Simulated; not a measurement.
Reactions of CH3BFNS (`N=C(F)BS`).

Calculated with an electronic-structure code (gas phase, PBE0-D4/def2-TZVP geometries, no zero-point term in ΔE). CBS: MP2 limit from def2 TZ/QZ plus the TZ coupled-cluster correction, frozen cores. This one scheme is used for every species, atoms too. DFT in def2-TZVPP. No spin–orbit coupling; open shells (•) take unrestricted orbitals. Spin–orbit coupling would lower the free atoms: a little for B, C, F, S. One conformer a species, not always the lowest.

```
                                                                 reaction  B2PLYP (eV)  CCSD/CBS(def2) (eV)
                                    `N=C(F)BS` + `OO` → `OBS` + `N=C(O)F`        -4.47                -4.50
                               `N=C(F)BS` → B• + C• + F• + 3 H• + N• + S•        31.23                30.62
                                        `N=C(F)BS` + H–F → `FBS` + `N=CF`        -1.20                -1.13
                                     `N=C(F)BS` + CH₃OH → `COBS` + `N=CF`        -1.15                -1.13
`N=C(F)BS` + `[CH3][Al]([CH3])[NH2]` → `CBS` + `[CH3][Al]([NH2])[C](=N)F`        -0.06                -0.07
                                `N=C(F)BS` + `S=CS` → `S=CBS` + `N=C(F)S`         0.42                 0.36
```

Task: Give the CCSD(T)/CBS values in the same order. (Best estimate.)

Result: Computed: -4.42, 31.33, -1.08, -1.10, -0.05, 0.36 eV.

Largest T1 diagnostic: 0.018, for `S=CS`.

Wall times of runs on species here (2 to 12 atoms): PBE0-D4/def2-TZVPP single point (15 runs), 0.15 to 3.5 s each; PBE0-D4/def2-TZVP vibrational analysis (14 runs), 1.2 s to 3.3 min each. They ran on 2 to 4 threads of various AMD EPYC and Arm Neoverse processors (where recorded). Some hosts were shared with other jobs. The program was a development build.
